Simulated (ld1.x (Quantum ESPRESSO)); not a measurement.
Building the PAW potential for neodymium (PBE, scalar-relativistic).

ld1.x (Quantum ESPRESSO) 7.5 input, shortened:

```
&input
   title='Nd', zed=60., rel=1, dft='PBE', iswitch=3,
   config='[Xe] 4f3 5d1 6s2 6p0'
 /
 &inputp
   pseudotype=3, lpaw=.true., tm=.true., lloc=-1, rcloc=1.70,
   nlcc=.true., new_core_ps=.true., rcore=1.50,
   which_augfun='BESSEL', rmatch_augfun=1.60
 /
6
5S  1  0   2.00   0.00  1.85  2.15  0.0
6S  2  0   2.00   0.00  1.85  2.15  0.0
5P  2  1   6.00   0.00  2.20  2.50  0.0
6P  3  1   0.00   0.00  2.20  2.50  0.0
5D  3  2   1.00   0.00  1.90  2.25  0.0
5D  3  2   0.00   1.55  1.90  2.25  0.0
 &test
   configts(1)='5s2 5p6 5d1 6s2 6p0'
 /
```

Question: Does the generator finish with these settings?

Answer: Yes, a potential is produced and its reference levels are reproduced.

Question: Is the overlap operator S = 1 + Σ q|β⟩⟨β| positive definite (Bessel basis up to 400 Ry)?

Answer: No: its lowest eigenvalue is -0.015, in the p channel, so the generalised eigenproblem breaks down once the basis is large enough.

Test run stopped at test 1 of 7 (negative rho).

The ghost test of this file was not conclusive. Its overlap operator is not positive definite in a basis up to 400 Ry (lowest eigenvalue p -0.01), so the file is unfit for use: the generalised eigenproblem breaks down once the basis is large enough, and its test numbers describe a broken file.

Timing: the calculation behind this needed 1.2 s of wall time on one thread (processor not recorded).
